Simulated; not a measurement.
Reaction (ligand exchange at a B–O bond): `BOCCO` + `OC(F)Cl` → `BOC(F)Cl` + `OCCO`

Isolated molecules relaxed with PBE0-D4/def2-TZVP; ΔE leaves out vibrations. CBS: MP2 limit from def2 TZ/QZ plus the TZ coupled-cluster correction, frozen cores. This one scheme is used for every species. DFT in def2-TZVPP. Each species was taken in one conformer, which may not be the lowest.

```
          level  ΔE (kJ/mol)
      r2SCAN-D4         18.1
CCSD/def2-TZVPP         14.6
```

Task: What does CCSD(T)/CBS give? (Best estimate.)

Result: Computed: +15.7 kJ/mol. The listed levels differ from it by 2.4, -1.1 kJ/mol.

Largest T1 diagnostic among the species: 0.013.

CCSD(T)/CBS has its own doubt, a few kJ/mol and more with outer-core shells, so smaller differences from it don't rank the levels.

Wall-clock times of runs on species here: PBE0-D4/def2-TZVP vibrational analysis (2 runs), 47 s to 2.7 min each. They ran on 2 threads of Arm Neoverse V1 or Arm Neoverse V2. Shared hosts; development build.
